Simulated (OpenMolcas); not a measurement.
Pa4+: ligand-field states by method

Pa4+ with 6 ligands (fluoride, chloride on the axis) in tetragonal octahedral coordination (D4h) at 2.06 Å, the axial distance 2.480 Å. A charge of +0.333 e stands 2.8 Å behind each ligand. Ligand basis ANO-RCC-VDZP.

```
Program             : OpenMolcas
Basis               : ANO-RCC-VDZP [8s7p5d3f1g]
Scalar Hamiltonian  : DKH2, point nucleus
Active space        : 1 electron in 7 orbitals (5f)
State averaging     : 2S+1 = 2 odd, 7 roots
Spin-orbit coupling : state interaction with AMFI integrals over the reference wave functions
```

I. CASSCF
II. SS-CASPT2, IPEA 0.25 Eh, imaginary shift 0.1 Eh (closed shells correlated: 6s 6p and the ligand valence shells)

Spin-free states (labels of D4, the rotations of D4h) in cm-1, each column counted from its own energy of the first state listed:

```tsv
State	Degeneracy	I	II
2B1	1	0	0
2E	2	2586	2440
2B2	1	4301	4720
2A2	1	5787	6100
2E	2	10828	11300
```

From I to II, I's first state of the same spin (2E) moves from 2586 to 2440 cm-1, by about -140 cm-1.

χT at 300 K: I 0.13, II 0.13 cm3 K/mol.

Over all roots computed the reference weight is 0.70 in II; a low but even weight reflects the number of correlated electrons. Splittings of an f shell from a small cluster at a set distance can be off by tens of per cent, mostly too small (holds for II). The distance lies 7 % under the 2.21 Å that this model takes as the normal distance (a Shannon-type radius plus a fixed donor radius); by an R⁻⁵ law this alone changes a d-shell field by about +42 %. No measured value stands beside these numbers; the geometry is a model, was not optimised and need not be the one that this ion takes.

Run times: of two timed runs behind this (inputs of 7 atoms), the shorter took 25 s of wall time and the longer 35 s, on one thread of Arm Neoverse V1. Launch command: `OMP_NUM_THREADS=1 MOLCAS_MEM=2457 MOLCAS_PROJECT=a pymolcas a.inp > a.log`. The hosts were shared, so the times are rough.
